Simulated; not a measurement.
Numerical settings for the thorium ion Th+, [Rn] 6d1 7s2. Method: non-relativistic Kohn-Sham, r2SCAN, spin-polarised, spherical densities, point nucleus; open shells are filled with parallel spins first (spin-orbit coupling, left out, can overturn this in heavy ions); meta-GGA in the generalised Kohn-Sham scheme; relativity is left out, which matters for an element this heavy; computed with a radial shooting solver on a logarithmic mesh with Libxc functionals. The defaults (mesh step 0.008 in ln r, mesh end at 40 bohr or more with all orbitals vanishing there, Anderson mixing 0.5 over 9 steps, residual threshold near 1e-9 with the energy settled to 1e-9 hartree or 1e-11 of itself, here a cap of 91 iterations) give E = -24363.882 hartree and 7s at -8.807 eV in 11 iterations. Run on one thread of a shared host, so times are rough (Intel(R) Xeon(R) 6975P-C): 0.2 s of CPU time, 0.2 s wall, 11 iterations on 2686 mesh points. Changes against that run (0 stands for a change within the tolerance of the run):

[
 {"setting": "mesh step in ln r 0.08", "iterations": "2", "converged": "no", "E (mhartree)": "diverged", "e(7s) (meV)": "-", "CPU (s)": "0.02"},
 {"setting": "mesh step in ln r 0.05", "iterations": "13", "converged": "yes", "E (mhartree)": "+0.824", "e(7s) (meV)": "+0.0237", "CPU (s)": "0.05"},
 {"setting": "mesh step in ln r 0.003", "iterations": "11", "converged": "yes", "E (mhartree)": "0", "e(7s) (meV)": "0", "CPU (s)": "0.5"},
 {"setting": "mesh end (bohr) 5", "iterations": "10", "converged": "yes", "E (mhartree)": "+413", "e(7s) (meV)": "+7.12e+03", "CPU (s)": "0.16"},
 {"setting": "mesh end (bohr) 3", "iterations": "10", "converged": "level above zero", "E (mhartree)": "+6.3e+03", "e(7s) (meV)": "+6.91e+04", "CPU (s)": "0.15"},
 {"setting": "residual threshold 1e-13", "iterations": "91", "converged": "no", "E (mhartree)": "0", "e(7s) (meV)": "+0.0438", "CPU (s)": "0.79"},
 {"setting": "residual threshold 0.001", "iterations": "7", "converged": "yes", "E (mhartree)": "+0.00159", "e(7s) (meV)": "+5.83", "CPU (s)": "0.14"},
 {"setting": "mixing 1", "iterations": "10", "converged": "yes", "E (mhartree)": "0", "e(7s) (meV)": "+0.0142", "CPU (s)": "0.18"},
 {"setting": "linear mixing, mixing 0.2", "iterations": "62", "converged": "yes", "E (mhartree)": "0", "e(7s) (meV)": "+0.0419", "CPU (s)": "0.79"},
 {"setting": "linear mixing, mixing 1", "iterations": "91", "converged": "no", "E (mhartree)": "+0.00383", "e(7s) (meV)": "+0.267", "CPU (s)": "1.8"},
 {"setting": "mixing history 2", "iterations": "14", "converged": "yes", "E (mhartree)": "0", "e(7s) (meV)": "+0.0118", "CPU (s)": "0.22"},
 {"setting": "iteration cap 2", "iterations": "2", "converged": "no", "E (mhartree)": "+276", "e(7s) (meV)": "-2.51e+03", "CPU (s)": "0.06"}
]

Settled on a wrong energy, with an occupied level pushed above zero by the early mesh end: mesh end (bohr) 3 (+6.3 hartree). Apart from these: settings that end as converged yet miss the energy by more than 1 mhartree: mesh end (bohr) 5 (+0.413 hartree). A mesh that ends early acts as a hard wall.
